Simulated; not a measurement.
The gradient vanishes at this geometry of [GaH3]+.

```xyz
4

Ga    -0.5004     0.0000     0.0000
H     -0.6001     0.0000     1.5142
H     -0.6001     0.0000    -1.5142
H      1.7006     0.0000     0.0000
```
Charge +1, spin multiplicity 2.

Problem. A frequency calculation with frozen-core MP2/def2-TZVP, unrestricted as run follows. What does it show?

Solution. Minimum. Modes (cm⁻¹): 337, 461, 676, 707, 2167, 2235. At this point <S²> of the reference = 0.75.
